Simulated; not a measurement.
`C[O][In]([SH])[Cl]` + H–F → `C[O][In]([F])[Cl]` + H₂S at 600 K and 1 bar (ligand exchange at the In–S bond).

Isolated molecules relaxed with PBE0-D4/def2-TZVP; ΔE leaves out vibrations. CCSD(T)/CBS adds triple-zeta CCSD(T) − MP2 to the extrapolated MP2 energy (def2 sets, frozen cores). This one scheme is used for every species. def2 core potentials past Kr. For In outer-core shells are correlated without core-valence functions, which leaves a few kJ/mol of doubt a bond. Each species was taken in one conformer, which may not be the lowest.

```json
{"species": "`C[O][In]([SH])[Cl]`", "CCSD(T)/CBS energy (Eh)": "-1163.08798", "H − E (kJ/mol)": "200.4", "S (J/(mol·K))": "505.2"}
{"species": "H–F", "CCSD(T)/CBS energy (Eh)": "-100.39570", "H − E (kJ/mol)": "42.3", "S (J/(mol·K))": "194.0"}
{"species": "`C[O][In]([F])[Cl]`", "CCSD(T)/CBS energy (Eh)": "-864.49222", "H − E (kJ/mol)": "173.7", "S (J/(mol·K))": "472.9"}
{"species": "H₂S", "CCSD(T)/CBS energy (Eh)": "-398.97279", "H − E (kJ/mol)": "60.8", "S (J/(mol·K))": "230.9"}
```

H − E and S are ideal-gas, rigid-rotor, harmonic terms from PBE0-D4/def2-TZVP, for one conformer and one mirror image of each species. 1 Eh = 2625.50 kJ/mol, R = 8.31446 J/(mol·K).

Problem. By hand: ΔE, ΔH, ΔS and ΔG.

Solution. ΔE = (-864.49222) + (-398.97279) − (-1163.08798) − (-100.39570) = 0.01867 Eh = 49.0 kJ/mol. Δ(H − E) = 173.7 + 60.8 − 200.4 − 42.3 = -8.2, so ΔH = 40.8 kJ/mol. ΔS = 472.9 + 230.9 − 505.2 − 194.0 = 4.6 J/(mol·K). ΔG = 40.8 − 600 × (4.6)/1000 = 38.0 kJ/mol.

Problem. By hand: the equilibrium constant, and the temperature at which ΔG would vanish if ΔH and ΔS stayed fixed.

Solution. log₁₀ K = −ΔG/(RT ln 10) = -3.3. ΔG = 0 at ΔH/ΔS = 8870 K, far beyond where these terms or the molecules hold.

The number of gas molecules stays the same, so ΔS is small and ΔH decides. A doubt of 5 kJ/mol in ΔE shifts log₁₀ K by 0.4 here. Other conformers and mirror images would add mixing entropy, several J/(mol·K) or more a flexible species. Modes under 60 cm⁻¹, often nearly free rotors, make the harmonic entropy too high. These are equilibria of isolated gas molecules and say nothing of rates. Largest T1 diagnostic: 0.016 (customary marks: 0.02 for closed shells, 0.045 for open ones).

Wall-clock times of runs on species here (2 to 9 atoms): PBE0-D4/def2-TZVP relaxation (4 runs), 0.6 s to 1.9 min each; PBE0-D4/def2-TZVP vibrational analysis (4 runs), 1.2 s to 2.9 min each. They ran on 2 to 4 threads of Arm Neoverse V1 or Arm Neoverse V2 (where recorded). Some hosts were shared, and the program was a development build.
